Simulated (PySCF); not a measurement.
Isomers of C7H15NSi, mass 141.097 u with the commonest isotopes. The calculation used PBE0/pcSseg-1 in PySCF (dipole) on a GFN2-xTB geometry, gas phase. One conformer each, none proved a minimum here; rigid rotors.

Problem. Order these by radius of gyration √(Σ m r²/M), smallest first.
A. `[CH:1]#[C:2][C@@:3]([CH3:4])([SiH2:5][CH3:6])[N:7]([CH3:8])[CH3:9]` with C2–C3–Si5–C6 167°, C2–C3–N7–C8 -57°
B. `[SiH3:1][NH:2][C@H:3]1[C@H:4]2[CH2:5][CH2:6][C@@H:7]1[CH2:8][CH2:9]2` with Si1–N2–C3–C4 172°
C. `[CH2:1]=[C:2]([CH3:3])[C@@H:4]1[CH2:5][CH2:6][N:7]([SiH3:8])[CH2:9]1` with C1–C2–C4–C5 -5°, C2–C4–C5–C6 -162°, C4–C5–C6–N7 26°, C5–C6–N7–Si8 162°, C6–N7–C9–C4 -23°
D. `[CH2:1]=[CH:2][CH2:3][Si@H:4](/[CH:5]=[CH:6]/[CH3:7])[NH:8][CH3:9]` with C1–C2–C3–Si4 -97°, C2–C3–Si4–C5 63°, C3–Si4–C5–C6 -82°, C3–Si4–N8–C9 177°

Solution. A (2.121 Å), B (2.165 Å), D (2.350 Å), C (2.430 Å).

Problem. Order these by rotational constant A, largest first.
A. `[CH2:1]=[C:2]([CH3:3])[C@@H:4]1[CH2:5][CH2:6][N:7]([SiH3:8])[CH2:9]1` with C1–C2–C4–C5 -5°, C2–C4–C5–C6 -162°, C4–C5–C6–N7 26°, C5–C6–N7–Si8 162°, C6–N7–C9–C4 -23°
B. `[CH:1]#[C:2][C@@:3]([CH3:4])([SiH2:5][CH3:6])[N:7]([CH3:8])[CH3:9]` with C2–C3–Si5–C6 167°, C2–C3–N7–C8 -57°
C. `[CH2:1]=[CH:2][CH2:3][Si@H:4](/[CH:5]=[CH:6]/[CH3:7])[NH:8][CH3:9]` with C1–C2–C3–Si4 -97°, C2–C3–Si4–C5 63°, C3–Si4–C5–C6 -82°, C3–Si4–N8–C9 177°
D. `[SiH3:1][NH:2][C@:3]12[CH2:4][CH2:5][C@H:6]([CH2:7][CH2:8]1)[CH2:9]2` with Si1–N2–C3–C4 -151°
E. `[SiH3:1][NH:2][C@H:3]1[C@H:4]2[CH2:5][CH2:6][C@@H:7]1[CH2:8][CH2:9]2` with Si1–N2–C3–C4 172°

Solution. A (2978 MHz), D (2796 MHz), E (2689 MHz), B (1631 MHz), C (1226 MHz).

Problem. Order these by rotational constant B, smallest first.
A. `[CH2:1]=[C:2]([CH3:3])[C@@H:4]1[CH2:5][CH2:6][N:7]([SiH3:8])[CH2:9]1` with C1–C2–C4–C5 -5°, C2–C4–C5–C6 -162°, C4–C5–C6–N7 26°, C5–C6–N7–Si8 162°, C6–N7–C9–C4 -23°
B. `[CH:1]#[C:2][C@@:3]([CH3:4])([SiH2:5][CH3:6])[N:7]([CH3:8])[CH3:9]` with C2–C3–Si5–C6 167°, C2–C3–N7–C8 -57°
C. `[SiH3:1][NH:2][C@:3]12[CH2:4][CH2:5][C@H:6]([CH2:7][CH2:8]1)[CH2:9]2` with Si1–N2–C3–C4 -151°
D. `[SiH3:1][NH:2][C@H:3]1[C@H:4]2[CH2:5][CH2:6][C@@H:7]1[CH2:8][CH2:9]2` with Si1–N2–C3–C4 172°

Solution. A (733.6 MHz), D (906.4 MHz), C (949.6 MHz), B (1144 MHz).

| SMILES | point group | Ia (u·Å²) | Ib (u·Å²) | Ic (u·Å²) | κ | μa (D) | μb (D) | μc (D) |
| --- | --- | --- | --- | --- | --- | --- | --- | --- |
| C#C[C@@](C)([SiH2]C)N(C)C | C1 | 309.93 | 441.82 | 518.17 | -0.49 | 0.24 | 0.70 | 0.16 |
| C=CC[Si@H](/C=C/C)NC | C1 | 412.23 | 445.75 | 701.08 | 0.63 | 0.60 | 0.71 | 1.07 |
| [SiH3]N[C@]12CC[C@H](CC1)C2 | C1 | 180.75 | 532.21 | 564.93 | -0.94 | 0.87 | 0.01 | 0.59 |
| C=C(C)[C@@H]1CCN([SiH3])C1 | C1 | 169.70 | 688.90 | 807.94 | -0.91 | 0.80 | 0.13 | 0.19 |
| [SiH3]N[C@H]1[C@H]2CC[C@@H]1CC2 | C1 | 187.92 | 557.60 | 576.68 | -0.97 | 0.92 | 0.37 | 0.29 |

Cost: 5 timed runs behind this (PBE0/pcSseg-1 NMR shielding; inputs of 24 atoms) took 62 s to 3.7 min of wall time each (median 1.9 min), on one thread of various Arm Neoverse and Intel Xeon processors. The hosts were shared with other jobs.
